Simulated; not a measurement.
A set of 12 reactions (ligand exchange), with CCSD(T)/CBS values in kJ/mol:

| reaction | ΔE |
| --- | --- |
| `COB(O)Cl` + NH₃ → `NB(O)Cl` + CH₃OH | 21.3 |
| `[AlH2][BH]CCl` + `C=N` → `C=NBCCl` + `[AlH3]` | -139.0 |
| `O[Si]([SiH3])(Cl)Cl` + CH₃OH → `CO[Si](O)(Cl)Cl` + SiH₄ | -117.2 |
| `[NH2][GeH2][NH][GeH2][NH2]` + NH₃ → `[NH2][GeH2][NH2]` + `[NH2][GeH2][NH2]` | 18.9 |
| `B[O][Al]([OH])[F]` + H₂Te → `B[TeH]` + `[OH][Al]([OH])[F]` | 55.9 |
| `CB(N)[SiH2]Cl` + PH₃ → `CB(N)P` + `[SiH3]Cl` | -24.2 |
| `B[SiH](F)[SiH2]N` + HCl → `B[SiH](F)Cl` + `N[SiH3]` | -112.9 |
| `C[SiH](F)[SiH2]N` + `N=C(F)S` → `N=C(F)S[SiH2]N` + `C[SiH2]F` | -86.2 |
| `[AlH2][C]1(Cl)C[SiH2]1` + `O[SiH](O)O` → `O[SiH](O)[O][AlH2]` + `ClC1C[SiH2]1` | -141.3 |
| `[AlH2][NH][SiH3]` + `BBO` → `BB[O][AlH2]` + `N[SiH3]` | -28.3 |
| `O[SiH2][AlH2]` + `[NH2][ZnH]` → `O[SiH2][NH][ZnH]` + `[AlH3]` | -99.6 |
| `C=C([SiH3])BC` + `CCS` → `CBSCC` + `C=C[SiH3]` | -76.0 |

Program: an electronic-structure code. Geometries: PBE0-D4/def2-TZVP. ΔE: electronic, gas phase. CBS: MP2 limit from def2 TZ/QZ plus the TZ coupled-cluster correction, frozen cores. This one scheme is used for every species. DFT in def2-TZVPP. B3LYP here is the variant with VWN-RPA as its local correlation; programs differ in this. def2 core potentials past Kr. For Ge, Te outer-core shells are correlated without core-valence functions, which leaves a few kJ/mol of doubt a bond. Scalar relativity is left out up to krypton. Each species was taken in one conformer, which may not be the lowest. Close contacts that the SMILES don't draw, and that count in the energies: Cl···B 2.18 Å in `[AlH2][BH]CCl`; Cl···Al 2.46 Å in `[AlH2][C]1(Cl)C[SiH2]1`.

Q: Give the mean, mean absolute and largest difference (level minus CCSD(T)/CBS, kJ/mol) for: PBE-D4, PBE0-D4, B3LYP-D4, ωB97X-V, ωB97M-V, B3LYP, HF/def2-TZVPP, MP2/def2-TZVPP, CCSD(T)/def2-TZVPP, HF/def2-QZVPP, MP2/def2-QZVPP, HF/CBS(def2), MP2/CBS(def2), CCSD/CBS(def2). (Best estimate.)

A: Computed: 
| level | mean | mean absolute | largest |
| --- | --- | --- | --- |
| PBE-D4 | 7.6 | 10.8 | 24.8 |
| PBE0-D4 | 4.7 | 6.4 | 15.6 |
| B3LYP-D4 | 0.5 | 5.0 | -17.7 |
| ωB97X-V | 0.6 | 2.7 | 10.6 |
| ωB97M-V | -1.1 | 3.7 | 11.1 |
| B3LYP | -1.4 | 7.1 | -17.0 |
| HF/def2-TZVPP | -8.4 | 14.8 | 32.6 |
| MP2/def2-TZVPP | -3.5 | 4.4 | -9.2 |
| CCSD(T)/def2-TZVPP | 0.7 | 1.8 | -3.8 |
| HF/def2-QZVPP | -8.8 | 15.6 | 33.9 |
| MP2/def2-QZVPP | -4.1 | 4.4 | -10.3 |
| HF/CBS(def2) | -8.9 | 15.7 | 34.0 |
| MP2/CBS(def2) | -4.3 | 4.4 | -10.8 |
| CCSD/CBS(def2) | -1.1 | 2.3 | -6.6 |

The largest T1 diagnostic in the set is 0.016, for `[NH2][ZnH]` (customary mark 0.02).

CCSD(T)/CBS is a level of theory with its own doubt, and the functionals carry their triple-zeta basis error, so these figures describe this set and don't rank the functionals.

Wall times of runs on species here (2 to 14 atoms): PBE-D4/def2-TZVPP single point (43 runs), 0.25 to 9.5 s each on 2 to 4 threads, plus one NVIDIA H100 GPU for 2 of the runs; B3LYP-D4/def2-TZVPP single point (43 runs), 0.25 to 11 s each on 2 to 4 threads, plus one NVIDIA H100 GPU for 2 of the runs; wB97X-V/def2-TZVPP single point (43 runs), 0.6 to 17 s each on 2 to 4 threads, plus one NVIDIA H100 GPU for 2 of the runs; MP2/def2-QZVPP single point (29 runs), 2.8 to 55 s each on 2 to 4 threads, plus one NVIDIA H100 GPU for 2 of the runs; PBE0-D4/def2-TZVP relaxation (43 runs), 0.65 s to 3.3 min each on 2 to 4 threads, plus one NVIDIA H100 GPU for 3 of the runs; PBE0-D4/def2-TZVP vibrational analysis (32 runs), 1.5 s to 6.3 min each on 2 to 4 threads. They ran on various AMD EPYC, Arm Neoverse and Intel Xeon processors (where recorded). Some hosts and some GPUs were shared with other jobs. The program was a development build.
